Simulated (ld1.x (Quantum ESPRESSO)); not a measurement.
**Pseudopotential generation for aluminium (Al): PAW, PBE, scalar-relativistic.**

Input for ld1.x (Quantum ESPRESSO) 7.5:

```
&input
   title='Al', zed=13., rel=1, dft='PBE', iswitch=3,
   config='[Ne] 3s2 3p0',
   nld=2, rlderiv=1.05, eminld=-11.0, emaxld=5.0, deld=0.04
 /
 &inputp
   pseudotype=3, lpaw=.true., tm=.true., lloc=-1, rcloc=0.90,
   nlcc=.true., new_core_ps=.true.,
   which_augfun='PSQ', rmatch_augfun_nc=.true.,
   file_pseudopw='Al.UPF', file_wfcaegen='ae.wfc', file_wfcncgen='nc.wfc', file_beta='beta', file_chi='chi', file_wfcusgen='us.wfc'
 /
4
2S  1  0   2.00   0.00  0.90  0.95  0.0
3S  2  0   2.00   0.00  0.90  0.95  0.0
2P  2  1   6.00   0.00  0.90  0.95  0.0
3P  3  1   0.00   0.00  0.90  0.95  0.0
 &test
   configts(1)='2s2 2p6 3s2 3p0'
 /
```

Command:

```bash
ld1.x < Al.in > Al.out
```

Resulting log (shortened: banner, matrices, multipoles, cross overlaps and the repeated all-electron block are left out):

```
Program LD1 v.7.5
     --------------------------- All-electron run ----------------------------

     Al
     scalar relativistic calculation

     atomic number is 13.00
     dft =PBE   lsd =0 sic =0 latt =0  beta=0.20 tr2=1.0E-14
     Exchange-correlation= PBE
                           (   1   4   3   4   0   0   0)
     mesh =1135 r(mesh) = 100.48924 a.u. xmin = -7.00 dx = 0.01250
     1 Ry =  13.60569312 eV, c = 137.03599908

     n l     nl                  e(Ry)          e(Ha)          e(eV)
     1 0     1S 1( 2.00)      -111.6909       -55.8455     -1519.6327
     2 0     2S 1( 2.00)        -8.5628        -4.2814      -116.5024
     2 1     2P 1( 6.00)        -5.7323        -2.8661       -77.9919
     3 0     3S 1( 2.00)        -1.0885        -0.5443       -14.8103
     3 1     3P 1( 0.00)        -0.6654        -0.3327        -9.0536

     final scf error:  5.9E-15 reached in  30 iterations

     Etot =    -484.946999 Ry,    -242.473499 Ha,   -6598.040044 eV

     Ekin =     485.862130 Ry,     242.931065 Ha,    6610.491042 eV
     Encl =   -1152.766148 Ry,    -576.383074 Ha,  -15684.182458 eV
     Eh   =     218.448355 Ry,     109.224178 Ha,    2972.141288 eV
     Exc  =     -36.491336 Ry,     -18.245668 Ha,    -496.489915 eV

     normalization and overlap integrals

     s(1S/1S) =  1.000000  <r> =   0.1202  <r2> =    0.0195  r(max) =   0.0779
     s(2S/2S) =  1.000000  <r> =   0.6258  <r2> =    0.4697  r(max) =   0.4954
     s(2P/2P) =  1.000000  <r> =   0.6029  <r2> =    0.4623  r(max) =   0.4264
     s(3S/3S) =  1.000000  <r> =   2.3768  <r2> =    6.5176  r(max) =   2.0088
     s(3P/3P) =  1.000000  <r> =   2.9059  <r2> =    9.8643  r(max) =   2.3930

     ------------------------ End of All-electron run ------------------------

     --------------------- Generating PAW atomic setup --------------------

      Generating local potential from pseudized AE potential:
      Matching radius rcloc =   0.9000

      Local pseudo, rcloc= 0.891 Estimated cut-off energy=    29.79 Ry

      Computing core charge for nlcc:

       r > 0.17 : true rho core
      Core charge pseudized with two Bessel functions
      Integrated core pseudo-charge :   1.61
      Wfc-us  2S rcutus= 0.961  Estimated cut-off energy=    55.80 Ry
      Wfc-us  3S rcutus= 0.961  Estimated cut-off energy=   112.14 Ry
      Wfc-us  2P rcutus= 0.961  Estimated cut-off energy=    88.13 Ry
      Wfc-us  3P rcutus= 0.961  Estimated cut-off energy=   163.18 Ry

     Required augmentation: PSQ   radius:    0.950000

     Q pseudized with Bessel functions
     Expected ecutrho=     364.3069 due to l1=  1   l2=  1

     Estimated PAW energy = -177.982985 Ryd

     ------------------- End of pseudopotential generation -------------------

     Computing logarithmic derivative in   1.05529
     Computing logarithmic derivative in   1.05529
     Computing the partial wave expansion
     R is outside the sphere for l=    0 j= 0.00
     R is outside the sphere for l=    0 j= 0.00
     R is outside the sphere for l=    1 j= 0.00
     R is outside the sphere for l=    1 j= 0.00

     ---------------------- Testing the pseudopotential ----------------------

     Al
     scalar relativistic calculation

     atomic number is 13.00   valence charge is 11.00
     dft = SLA  PW   PBX  PBC   lsd =0 sic =0 latt =0  beta=0.20 tr2=1.0E-14
     mesh =1135 r(mesh) = 100.48924 xmin = -7.00 dx = 0.01250

     n l     nl             e AE (Ry)        e PS (Ry)    De AE-PS (Ry)
     1 0     2S   1( 2.00)       -8.56277       -8.56267       -0.00010
     2 1     2P   1( 6.00)       -5.73230       -5.73220       -0.00010
     2 0     3S   1( 2.00)       -1.08854       -1.08851       -0.00002
     3 1     3P   1( 0.00)       -0.66543       -0.66541       -0.00002

     eps = 2.4E-16  iter =  6

     Etot =    -484.946999 Ry,    -242.473499 Ha,   -6598.040044 eV
     Etotps =  -177.982995 Ry,     -88.991498 Ha,   -2421.582011 eV

     Ekin =     167.283308 Ry,      83.641654 Ha,    2276.005349 eV
     Encl =    -422.890803 Ry,    -211.445401 Ha,   -5753.722486 eV
     Ehrt =     114.116042 Ry,      57.058021 Ha,    1552.627846 eV
     Ecxc =     -36.491542 Ry,     -18.245771 Ha,    -496.492720 eV
     (Ecc =     -10.003726 Ry,      -5.001863 Ha,    -136.107627 eV)

     ---------------------- End of pseudopotential test ----------------------
```

The ghost test of this file was not conclusive. Its overlap operator is not positive definite in a basis up to 400 Ry (lowest eigenvalue s -0.05), so the file is unfit for use: the generalised eigenproblem breaks down once the basis is large enough, and its test numbers describe a broken file.

Generation and configuration tests took about 1.9 s on one core of a shared server CPU.

Transferability test of the new file with ld1.x, input:

```
&input
   title='Al', zed=13., rel=1, dft='PBE', iswitch=2,
   config='[Ne] 3s2 3p0'
 /
 &test
   file_pseudo='Al.UPF', nconf=8,
   configts(1)='2s2 2p6 3s2 3p0',
   configts(2)='2s2 2p6 3s2 3p1',
   configts(3)='2s2 2p6 3s1 3p0',
   configts(4)='2s2 2p6 3s0 3p0',
   configts(5)='2s2 2p6 3s2 3p0.5',
   configts(6)='2s2 2p6 3s1 3p1',
   configts(7)='2s2 2p6 3s0 3p3',
   configts(8)='2s2 2p5 3s2 3p1'
 /
```

```bash
ld1.x < Al.test.in > Al.test.out
```

Pseudopotential blocks of its output, shortened (energy terms left out):

```
     ---------------------- Testing the pseudopotential ----------------------

     n l     nl             e AE (Ry)        e PS (Ry)    De AE-PS (Ry)
     1 0     2S   1( 2.00)       -8.56277       -8.56267       -0.00010
     2 1     2P   1( 6.00)       -5.73230       -5.73220       -0.00010
     2 0     3S   1( 2.00)       -1.08854       -1.08851       -0.00002
     3 1     3P   1( 0.00)       -0.66543       -0.66541       -0.00002

     eps = 2.3E-16  iter =  6

     Etot =    -484.946999 Ry,    -242.473499 Ha,   -6598.040044 eV
     Etotps =  -177.982995 Ry,     -88.991498 Ha,   -2421.582011 eV

     ---------------------- End of pseudopotential test ----------------------

          ---------------------- Testing the pseudopotential ----------------------

     n l     nl             e AE (Ry)        e PS (Ry)    De AE-PS (Ry)
     1 0     2S   1( 2.00)       -7.94999       -7.94985       -0.00014
     2 1     2P   1( 6.00)       -5.11868       -5.11853       -0.00015
     2 0     3S   1( 2.00)       -0.56982       -0.56981       -0.00001
     3 1     3P   1( 1.00)       -0.19934       -0.19933       -0.00001

     eps = 9.1E-15  iter = 10

     Etot =    -485.370441 Ry,    -242.685221 Ha,   -6603.801276 eV
     Etotps =  -178.406441 Ry,     -89.203220 Ha,   -2427.343286 eV
     dEtot_ae =      -0.423443 Ry
     dEtot_ps =      -0.423446 Ry,   Delta E=       0.000003 Ry

     ---------------------- End of pseudopotential test ----------------------

          ---------------------- Testing the pseudopotential ----------------------

     n l     nl             e AE (Ry)        e PS (Ry)    De AE-PS (Ry)
     1 0     2S   1( 2.00)       -9.46422       -9.46422       -0.00001
     2 1     2P   1( 6.00)       -6.63407       -6.63406       -0.00001
     2 0     3S   1( 1.00)       -1.74543       -1.74541       -0.00003
     3 1     3P   1( 0.00)       -1.26440       -1.26438       -0.00002

     eps = 2.6E-15  iter =  7

     Etot =    -483.533964 Ry,    -241.766982 Ha,   -6578.814725 eV
     Etotps =  -176.569943 Ry,     -88.284971 Ha,   -2402.356454 eV
     dEtot_ae =       1.413035 Ry
     dEtot_ps =       1.413052 Ry,   Delta E=      -0.000018 Ry

     ---------------------- End of pseudopotential test ----------------------

          ---------------------- Testing the pseudopotential ----------------------

     n l     nl             e AE (Ry)        e PS (Ry)    De AE-PS (Ry)
     1 0     2S   1( 2.00)      -10.48406      -10.48409        0.00002
     2 1     2P   1( 6.00)       -7.65394       -7.65391       -0.00002
     2 0     3S   1( 0.00)       -2.40341       -2.40336       -0.00005
     3 1     3P   1( 0.00)       -1.85342       -1.85339       -0.00003

     eps = 9.4E-15  iter =  7

     Etot =    -481.443415 Ry,    -240.721707 Ha,   -6550.371360 eV
     Etotps =  -174.479376 Ry,     -87.239688 Ha,   -2373.912845 eV
     dEtot_ae =       3.503584 Ry
     dEtot_ps =       3.503619 Ry,   Delta E=      -0.000035 Ry

     ---------------------- End of pseudopotential test ----------------------

          ---------------------- Testing the pseudopotential ----------------------

     n l     nl             e AE (Ry)        e PS (Ry)    De AE-PS (Ry)
     1 0     2S   1( 2.00)       -8.23211       -8.23198       -0.00013
     2 1     2P   1( 6.00)       -5.40112       -5.40099       -0.00013
     2 0     3S   1( 2.00)       -0.81538       -0.81536       -0.00002
     3 1     3P   1( 0.50)       -0.41902       -0.41901       -0.00002

     eps = 2.7E-16  iter =  9

     Etot =    -485.217152 Ry,    -242.608576 Ha,   -6601.715673 eV
     Etotps =  -178.253151 Ry,     -89.126575 Ha,   -2425.257667 eV
     dEtot_ae =      -0.270154 Ry
     dEtot_ps =      -0.270156 Ry,   Delta E=       0.000002 Ry

     ---------------------- End of pseudopotential test ----------------------

          ---------------------- Testing the pseudopotential ----------------------

     n l     nl             e AE (Ry)        e PS (Ry)    De AE-PS (Ry)
     1 0     2S   1( 2.00)       -8.69044       -8.69034       -0.00011
     2 1     2P   1( 6.00)       -5.85894       -5.85882       -0.00012
     2 0     3S   1( 1.00)       -1.14736       -1.14734       -0.00002
     3 1     3P   1( 1.00)       -0.71655       -0.71653       -0.00002

     eps = 6.7E-15  iter =  8

     Etot =    -484.519974 Ry,    -242.259987 Ha,   -6592.230085 eV
     Etotps =  -177.555965 Ry,     -88.777982 Ha,   -2415.771971 eV
     dEtot_ae =       0.427024 Ry
     dEtot_ps =       0.427030 Ry,   Delta E=      -0.000006 Ry

     ---------------------- End of pseudopotential test ----------------------

          ---------------------- Testing the pseudopotential ----------------------

     n l     nl             e AE (Ry)        e PS (Ry)    De AE-PS (Ry)
     1 0     2S   1( 2.00)       -8.20664       -8.20651       -0.00013
     2 1     2P   1( 6.00)       -5.37358       -5.37340       -0.00018
     2 0     3S   1( 0.00)       -0.68211       -0.68210       -0.00001
     3 1     3P   1( 3.00)       -0.28605       -0.28604       -0.00001

     eps = 8.1E-16  iter =  9

     Etot =    -484.602331 Ry,    -242.301166 Ha,   -6593.350606 eV
     Etotps =  -177.638321 Ry,     -88.819160 Ha,   -2416.892482 eV
     dEtot_ae =       0.344667 Ry
     dEtot_ps =       0.344674 Ry,   Delta E=      -0.000007 Ry

     ---------------------- End of pseudopotential test ----------------------

          ---------------------- Testing the pseudopotential ----------------------

     n l     nl             e AE (Ry)        e PS (Ry)    De AE-PS (Ry)
     1 0     2S   1( 2.00)       -9.88722       -9.88953        0.00231
     2 1     2P   1( 5.00)       -7.11150       -7.11378        0.00228
     2 0     3S   1( 2.00)       -1.33962       -1.33952       -0.00010
     3 1     3P   1( 1.00)       -0.84792       -0.84811        0.00019

     eps = 3.5E-15  iter = 10

     Etot =    -479.283753 Ry,    -239.641876 Ha,   -6520.987658 eV
     Etotps =  -172.318081 Ry,     -86.159040 Ha,   -2344.506927 eV
     dEtot_ae =       5.663246 Ry
     dEtot_ps =       5.664914 Ry,   Delta E=      -0.001668 Ry

     ---------------------- End of pseudopotential test ----------------------
```
